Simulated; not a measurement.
**Molecular dynamics of C2H12BNSi2**

Input file:

```yaml
crystal:
  periodic: [false, false, false]
  atoms:
    - { symbol: B, position_ang: [0.427365, -0.865645, -1.813623] }
    - { symbol: C, position_ang: [0.757069, -1.064665, -0.344493] }
    - { symbol: Si, position_ang: [2.627311, -0.92137, -0.144643] }
    - { symbol: Si, position_ang: [-0.068096, 0.344499, 0.623788] }
    - { symbol: "N", position_ang: [-1.825921, 0.251838, 0.410152] }
    - { symbol: C, position_ang: [-2.558392, 1.462582, 0.940915] }
    - { symbol: H, position_ang: [0.574322, 0.227035, -2.258787] }
    - { symbol: H, position_ang: [-0.011006, -1.706418, -2.4838] }
    - { symbol: H, position_ang: [0.443275, -2.013645, 0.118456] }
    - { symbol: H, position_ang: [3.150609, -0.252699, -1.321601] }
    - { symbol: H, position_ang: [3.051056, -2.307946, 0.092497] }
    - { symbol: H, position_ang: [2.865563, -0.166796, 1.037907] }
    - { symbol: H, position_ang: [0.594925, 1.622722, 0.242643] }
    - { symbol: H, position_ang: [0.114784, 0.323184, 2.100892] }
    - { symbol: H, position_ang: [-2.148618, 0.262442, -0.609082] }
    - { symbol: H, position_ang: [-2.276135, 2.390349, 0.517878] }
    - { symbol: H, position_ang: [-2.316, 1.588576, 1.987524] }
    - { symbol: H, position_ang: [-3.638703, 1.32385, 0.991013] }
basis:
  gaussian: { orbitals: STO-3G }
hamiltonian:
  xc: pbe
  dispersion: d4
md:
  timestep: 0.25
  n_steps: 228
  ensemble: nve
  temperature: 400.0
  initial_velocities: maxwell_boltzmann
  seed: 486393
scf:
  lower_state_search: "off"
```

Launched with:

```bash
$ dft run input.yaml --threads 1 --pin off --max-ram 2048MiB --backend cpu --events-out ev --progress --plain --runs-dir out
```

It goes on from the last frame of an earlier run, with new velocities.

Output, in part (one step line in 4, the closing report, with atoms numbered from 0):

```
md step     0: t =     0.00 fs  T =   400.0 K  F+E_penalty+E_count = -19939.69949044 eV  E_kin = 0.827264 eV  conserved = -19938.87222645 eV  (14 SCF iters)
md step     4: t =     1.00 fs  T =   431.0 K  F+E_penalty+E_count = -19939.76370007 eV  E_kin = 0.891396 eV  conserved = -19938.87230368 eV  (12 SCF iters)
md step     8: t =     2.00 fs  T =   432.1 K  F+E_penalty+E_count = -19939.76600257 eV  E_kin = 0.893550 eV  conserved = -19938.87245258 eV  (12 SCF iters)
md step    12: t =     3.00 fs  T =   389.5 K  F+E_penalty+E_count = -19939.67790884 eV  E_kin = 0.805642 eV  conserved = -19938.87226671 eV  (12 SCF iters)
md step    16: t =     4.00 fs  T =   322.1 K  F+E_penalty+E_count = -19939.53799702 eV  E_kin = 0.666070 eV  conserved = -19938.87192655 eV  (12 SCF iters)
md step    20: t =     5.00 fs  T =   264.9 K  F+E_penalty+E_count = -19939.41972352 eV  E_kin = 0.547913 eV  conserved = -19938.87181043 eV  (13 SCF iters)
md step    24: t =     6.00 fs  T =   232.3 K  F+E_penalty+E_count = -19939.35232788 eV  E_kin = 0.480463 eV  conserved = -19938.87186474 eV  (13 SCF iters)
md step    28: t =     7.00 fs  T =   219.7 K  F+E_penalty+E_count = -19939.32622701 eV  E_kin = 0.454316 eV  conserved = -19938.87191084 eV  (13 SCF iters)
md step    32: t =     8.00 fs  T =   221.8 K  F+E_penalty+E_count = -19939.33059696 eV  E_kin = 0.458641 eV  conserved = -19938.87195571 eV  (13 SCF iters)
md step    36: t =     9.00 fs  T =   234.0 K  F+E_penalty+E_count = -19939.35591575 eV  E_kin = 0.483875 eV  conserved = -19938.87204071 eV  (13 SCF iters)
md step    40: t =    10.00 fs  T =   250.7 K  F+E_penalty+E_count = -19939.39038737 eV  E_kin = 0.518412 eV  conserved = -19938.87197579 eV  (13 SCF iters)
md step    44: t =    11.00 fs  T =   282.9 K  F+E_penalty+E_count = -19939.45695158 eV  E_kin = 0.585174 eV  conserved = -19938.87177723 eV  (13 SCF iters)
md step    48: t =    12.00 fs  T =   347.1 K  F+E_penalty+E_count = -19939.59005663 eV  E_kin = 0.717951 eV  conserved = -19938.87210573 eV  (12 SCF iters)
md step    52: t =    13.00 fs  T =   407.4 K  F+E_penalty+E_count = -19939.71504284 eV  E_kin = 0.842480 eV  conserved = -19938.87256321 eV  (13 SCF iters)
md step    56: t =    14.00 fs  T =   413.2 K  F+E_penalty+E_count = -19939.72696736 eV  E_kin = 0.854475 eV  conserved = -19938.87249239 eV  (13 SCF iters)
md step    60: t =    15.00 fs  T =   367.3 K  F+E_penalty+E_count = -19939.63169905 eV  E_kin = 0.759567 eV  conserved = -19938.87213247 eV  (12 SCF iters)
md step    64: t =    16.00 fs  T =   309.2 K  F+E_penalty+E_count = -19939.51118249 eV  E_kin = 0.639381 eV  conserved = -19938.87180140 eV  (12 SCF iters)
md step    68: t =    17.00 fs  T =   277.3 K  F+E_penalty+E_count = -19939.44513904 eV  E_kin = 0.573437 eV  conserved = -19938.87170181 eV  (12 SCF iters)
md step    72: t =    18.00 fs  T =   283.7 K  F+E_penalty+E_count = -19939.45854276 eV  E_kin = 0.586643 eV  conserved = -19938.87189927 eV  (12 SCF iters)
md step    76: t =    19.00 fs  T =   306.9 K  F+E_penalty+E_count = -19939.50693907 eV  E_kin = 0.634700 eV  conserved = -19938.87223930 eV  (12 SCF iters)
md step    80: t =    20.00 fs  T =   311.2 K  F+E_penalty+E_count = -19939.51609907 eV  E_kin = 0.643713 eV  conserved = -19938.87238626 eV  (12 SCF iters)
md step    84: t =    21.00 fs  T =   288.3 K  F+E_penalty+E_count = -19939.46812643 eV  E_kin = 0.596197 eV  conserved = -19938.87192958 eV  (12 SCF iters)
md step    88: t =    22.00 fs  T =   288.2 K  F+E_penalty+E_count = -19939.46761616 eV  E_kin = 0.595949 eV  conserved = -19938.87166746 eV  (12 SCF iters)
md step    92: t =    23.00 fs  T =   334.0 K  F+E_penalty+E_count = -19939.56308768 eV  E_kin = 0.690779 eV  conserved = -19938.87230859 eV  (12 SCF iters)
md step    96: t =    24.00 fs  T =   361.5 K  F+E_penalty+E_count = -19939.62024510 eV  E_kin = 0.747692 eV  conserved = -19938.87255329 eV  (12 SCF iters)
md step   100: t =    25.00 fs  T =   337.4 K  F+E_penalty+E_count = -19939.57001644 eV  E_kin = 0.697850 eV  conserved = -19938.87216633 eV  (12 SCF iters)
md step   104: t =    26.00 fs  T =   296.7 K  F+E_penalty+E_count = -19939.48538818 eV  E_kin = 0.613557 eV  conserved = -19938.87183139 eV  (12 SCF iters)
md step   108: t =    27.00 fs  T =   276.1 K  F+E_penalty+E_count = -19939.44285034 eV  E_kin = 0.571043 eV  conserved = -19938.87180741 eV  (12 SCF iters)
md step   112: t =    28.00 fs  T =   280.4 K  F+E_penalty+E_count = -19939.45195867 eV  E_kin = 0.579997 eV  conserved = -19938.87196140 eV  (12 SCF iters)
md step   116: t =    29.00 fs  T =   293.3 K  F+E_penalty+E_count = -19939.47870596 eV  E_kin = 0.606572 eV  conserved = -19938.87213354 eV  (12 SCF iters)
md step   120: t =    30.00 fs  T =   295.0 K  F+E_penalty+E_count = -19939.48242804 eV  E_kin = 0.610114 eV  conserved = -19938.87231420 eV  (12 SCF iters)
md step   124: t =    31.00 fs  T =   271.0 K  F+E_penalty+E_count = -19939.43261100 eV  E_kin = 0.560411 eV  conserved = -19938.87220011 eV  (12 SCF iters)
md step   128: t =    32.00 fs  T =   245.7 K  F+E_penalty+E_count = -19939.37970577 eV  E_kin = 0.508137 eV  conserved = -19938.87156867 eV  (12 SCF iters)
md step   132: t =    33.00 fs  T =   281.8 K  F+E_penalty+E_count = -19939.45461079 eV  E_kin = 0.582755 eV  conserved = -19938.87185553 eV  (13 SCF iters)
md step   136: t =    34.00 fs  T =   347.6 K  F+E_penalty+E_count = -19939.59159083 eV  E_kin = 0.718863 eV  conserved = -19938.87272832 eV  (12 SCF iters)
md step   140: t =    35.00 fs  T =   351.1 K  F+E_penalty+E_count = -19939.59866437 eV  E_kin = 0.726047 eV  conserved = -19938.87261699 eV  (12 SCF iters)
md step   144: t =    36.00 fs  T =   292.5 K  F+E_penalty+E_count = -19939.47701917 eV  E_kin = 0.605017 eV  conserved = -19938.87200232 eV  (12 SCF iters)
md step   148: t =    37.00 fs  T =   236.1 K  F+E_penalty+E_count = -19939.35984133 eV  E_kin = 0.488260 eV  conserved = -19938.87158097 eV  (12 SCF iters)
md step   152: t =    38.00 fs  T =   231.4 K  F+E_penalty+E_count = -19939.34999518 eV  E_kin = 0.478471 eV  conserved = -19938.87152401 eV  (12 SCF iters)
md step   156: t =    39.00 fs  T =   285.8 K  F+E_penalty+E_count = -19939.46288252 eV  E_kin = 0.591053 eV  conserved = -19938.87182927 eV  (12 SCF iters)
md step   160: t =    40.00 fs  T =   363.5 K  F+E_penalty+E_count = -19939.62410248 eV  E_kin = 0.751684 eV  conserved = -19938.87241808 eV  (12 SCF iters)
md step   164: t =    41.00 fs  T =   399.3 K  F+E_penalty+E_count = -19939.69874092 eV  E_kin = 0.825879 eV  conserved = -19938.87286177 eV  (12 SCF iters)
md step   168: t =    42.00 fs  T =   357.5 K  F+E_penalty+E_count = -19939.61157052 eV  E_kin = 0.739353 eV  conserved = -19938.87221753 eV  (12 SCF iters)
md step   172: t =    43.00 fs  T =   315.2 K  F+E_penalty+E_count = -19939.52322067 eV  E_kin = 0.651870 eV  conserved = -19938.87135110 eV  (12 SCF iters)
md step   176: t =    44.00 fs  T =   355.7 K  F+E_penalty+E_count = -19939.60773999 eV  E_kin = 0.735595 eV  conserved = -19938.87214521 eV  (12 SCF iters)
md step   180: t =    45.00 fs  T =   403.7 K  F+E_penalty+E_count = -19939.70763908 eV  E_kin = 0.834859 eV  conserved = -19938.87278034 eV  (19 SCF iters)
md step   184: t =    46.00 fs  T =   381.2 K  F+E_penalty+E_count = -19939.66095242 eV  E_kin = 0.788466 eV  conserved = -19938.87248616 eV  (12 SCF iters)
md step   188: t =    47.00 fs  T =   307.9 K  F+E_penalty+E_count = -19939.50874521 eV  E_kin = 0.636734 eV  conserved = -19938.87201112 eV  (12 SCF iters)
md step   192: t =    48.00 fs  T =   235.5 K  F+E_penalty+E_count = -19939.35874279 eV  E_kin = 0.487060 eV  conserved = -19938.87168328 eV  (13 SCF iters)
md step   196: t =    49.00 fs  T =   203.4 K  F+E_penalty+E_count = -19939.29226265 eV  E_kin = 0.420686 eV  conserved = -19938.87157677 eV  (12 SCF iters)
md step   200: t =    50.00 fs  T =   224.5 K  F+E_penalty+E_count = -19939.33605508 eV  E_kin = 0.464297 eV  conserved = -19938.87175809 eV  (12 SCF iters)
md step   204: t =    51.00 fs  T =   276.3 K  F+E_penalty+E_count = -19939.44367875 eV  E_kin = 0.571350 eV  conserved = -19938.87232893 eV  (12 SCF iters)
md step   208: t =    52.00 fs  T =   298.8 K  F+E_penalty+E_count = -19939.49071001 eV  E_kin = 0.617946 eV  conserved = -19938.87276388 eV  (12 SCF iters)
md step   212: t =    53.00 fs  T =   264.1 K  F+E_penalty+E_count = -19939.41805420 eV  E_kin = 0.546152 eV  conserved = -19938.87190177 eV  (12 SCF iters)
md step   216: t =    54.00 fs  T =   267.6 K  F+E_penalty+E_count = -19939.42483537 eV  E_kin = 0.553437 eV  conserved = -19938.87139863 eV  (13 SCF iters)
md step   220: t =    55.00 fs  T =   355.8 K  F+E_penalty+E_count = -19939.60832784 eV  E_kin = 0.735772 eV  conserved = -19938.87255605 eV  (12 SCF iters)
md step   224: t =    56.00 fs  T =   414.9 K  F+E_penalty+E_count = -19939.73086204 eV  E_kin = 0.858008 eV  conserved = -19938.87285420 eV  (13 SCF iters)
md step   228: t =    57.00 fs  T =   395.6 K  F+E_penalty+E_count = -19939.69044388 eV  E_kin = 0.818143 eV  conserved = -19938.87230078 eV  (13 SCF iters)
Total energy: -19939.69047340 eV, -732.7701092899 hartree
Atom 0 at     0.388286    -0.988651    -1.851539 Å, force    -0.406096     0.481913    -0.119659 eV/Å
Atom 1 at     0.749542    -1.083671    -0.381160 Å, force    -0.290495     0.257194     0.156986 eV/Å
Atom 2 at     2.584651    -0.839028    -0.132944 Å, force     1.064555     1.483068     1.449084 eV/Å
Atom 3 at    -0.049537     0.267542     0.652441 Å, force    -1.464444    -0.220372    -0.556305 eV/Å
Atom 4 at    -1.845209     0.290452     0.385928 Å, force     1.006803    -0.910242     0.242724 eV/Å
Atom 5 at    -2.467363     1.523249     0.947460 Å, force    -0.285010     1.931771    -0.244054 eV/Å
Atom 6 at     0.551552     0.009386    -2.448279 Å, force     0.236626     0.195839    -0.114874 eV/Å
Atom 7 at    -0.149600    -1.853315    -2.413636 Å, force    -0.130011    -0.515765    -0.271546 eV/Å
Atom 8 at     0.421836    -2.007072     0.078177 Å, force     0.018210    -0.953541     0.192982 eV/Å
Atom 9 at     3.128114     0.274303    -0.923818 Å, force    -0.241399    -0.519888    -0.232304 eV/Å
Atom 10 at     3.353821    -2.054484    -0.310611 Å, force     0.027958    -0.121055    -0.095598 eV/Å
Atom 11 at     2.783277    -0.288168     1.257773 Å, force    -0.081408    -0.808218    -0.862392 eV/Å
Atom 12 at     0.601764     1.506876     0.397969 Å, force     0.395935     0.969951    -0.300000 eV/Å
Atom 13 at     0.058062     0.017480     2.040111 Å, force     0.383041    -0.301298     1.102606 eV/Å
Atom 14 at    -1.997293     0.216542    -0.661373 Å, force    -0.461341     0.547353     0.017183 eV/Å
Atom 15 at    -1.942821     2.514064     0.548580 Å, force    -1.319582    -1.437808     0.887834 eV/Å
Atom 16 at    -2.458835     1.538902     2.081279 Å, force     0.736377    -0.190988    -0.739572 eV/Å
Atom 17 at    -3.582171     1.552253     0.747226 Å, force     0.810280     0.112084    -0.513096 eV/Å
Dipole moment:     0.171589     0.105645     0.056963 e Å
```

The run went to its last step. The conserved energy stayed within 0.051 meV per atom of its start (net change -0.0042 meV per atom), so the integration is sound. A run of 0.057 ps of so small a system gives no equilibrium averages. Limits of this set-up: minimal basis.

The same pairs are bonded in the first frame and the last. Pairs count as bonded within 1.25 times the sum of covalent radii (0.12 Å more for H–H).

Last frame:

```xyz
18
Properties=species:S:1:pos:R:3
B 0.388 -0.989 -1.851
C 0.750 -1.084 -0.381
Si 2.585 -0.839 -0.133
Si -0.050 0.268 0.652
N -1.845 0.290 0.386
C -2.467 1.523 0.948
H 0.552 0.009 -2.448
H -0.150 -1.853 -2.414
H 0.422 -2.007 0.078
H 3.128 0.274 -0.924
H 3.354 -2.054 -0.311
H 2.783 -0.288 1.258
H 0.602 1.507 0.398
H 0.058 0.018 2.040
H -1.997 0.216 -0.661
H -1.943 2.514 0.549
H -2.459 1.539 2.081
H -3.582 1.552 0.747
```

The run took 9.9 min on 1 thread of Arm Neoverse V2, on a shared host, peak memory 0.092 GiB.
